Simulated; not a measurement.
Consider the isomerisation: `CC[SiH]F`• → `C[Si](C)F`•.

Gas-phase electronic energies from the program, PBE0-D4/def2-TZVP geometries. CCSD(T)/CBS is the MP2 limit (def2-TZVPP, def2-QZVPP) plus CCSD(T) − MP2 in def2-TZVPP, frozen cores. DFT in def2-TZVPP. Open shells (•) are unrestricted, without spin–orbit coupling. One conformer a species, not always the lowest.

```tsv
level	ΔE (kJ/mol)	difference from CCSD(T)/CBS
LDA (SPW92)	-58.6	0.6
PBE-D4	-59.2	0.0
r2SCAN-D4	-63.6	-4.4
r2SCANh-D4	-63.3	-4.1
ωB97M-V	-59.5	-0.3
PBE	-59.7	-0.5
r2SCAN	-63.7	-4.5
PBE0	-59.8	-0.6
r2SCAN0	-62.8	-3.6
CAM-B3LYP	-58.6	0.6
HF/def2-SVP	-49.0	10.2
MP2/def2-SVP	-47.5	11.7
MP2/def2-TZVPP	-58.8	0.4
MP2/def2-QZVPP	-60.2	-1.0
HF/CBS(def2)	-55.1	4.1
CCSD/CBS(def2)	-59.0	0.2
CCSD(T)/CBS	-59.2	0
```

What do rigid-rotor, harmonic-oscillator terms from PBE0-D4/def2-TZVP frequencies (298.15 K, 1 bar) make of the CCSD(T)/CBS value? (Estimate.)

The calculation gave: ΔZPE = -0.7 kJ/mol, ΔH = -58.5 kJ/mol, ΔS = 6 J/(mol·K), ΔG = -60.3 kJ/mol. Open shells count their whole term as degenerate.

Largest T1 diagnostic among the species: 0.012.

Leaving LDA and LC-ωPBE aside and taking each functional with its dispersion term where it has one, the values, not all of them listed here, spread over 6.4 kJ/mol, from r2SCAN-D4 to ωB97X-V. At CCSD(T), def2-SVP lies +15.0 kJ/mol from the extrapolated value and def2-TZVPP +2.2 kJ/mol.

CCSD(T)/CBS has its own doubt, a few kJ/mol and more with outer-core shells, so smaller differences from it don't rank the levels.

Wall times of runs on species here (10 atoms): PBE-D4/def2-TZVPP single point (2 runs), 2.4 to 2.7 s each; r2SCANh-D4/def2-TZVPP single point (2 runs), 5.5 to 6.5 s each; wB97M-V/def2-TZVPP single point (2 runs), 9.5 to 12 s each; CCSD(T)/def2-TZVPP single point (2 runs), 3.5 to 3.9 min each. They ran on 4 threads of Arm Neoverse V2. The hosts were shared, so the times are rough. The program was a development build.
